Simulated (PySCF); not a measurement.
Input for PySCF:
```python
from pyscf import gto, scf, cc

mol = gto.M(
    atom='''
F    -1.133305   -0.976862    0.029427
C    -0.358184    0.026604    0.000082
F    -0.976565    1.133574   -0.028942
Cl    1.243408   -0.092355   -0.000286
''',
    basis='cc-pvdz',
    charge=1,
    spin=0,
    verbose=3,
)

mf = scf.RHF(mol)
mf.kernel()

mycc = cc.CCSD(mf, frozen=8)
mycc.kernel()
et = mycc.ccsd_t()
print('E(CCSD(T)) = %.10f' % (mycc.e_tot + et))
```

**Question.** Predict the coupled-cluster correlation energy (without the perturbative part) from CCSD(T)/cc-pVDZ (PySCF).

**Answer.** -0.6460 Eh

**Question.** Predict the nuclear repulsion energy from CCSD(T)/cc-pVDZ.

**Answer.** 162.7647 Eh

**Question.** Predict the SCF-reference Mulliken (on the basis functions themselves) charges in atom order from CCSD(T)/cc-pVDZ.

**Answer.** F1 -0.03, C2 0.72, F3 -0.03, Cl4 0.34

**Question.** Give the SCF-reference HOMO energy at the level CCSD(T)/cc-pVDZ.

**Answer.** -21.75 eV
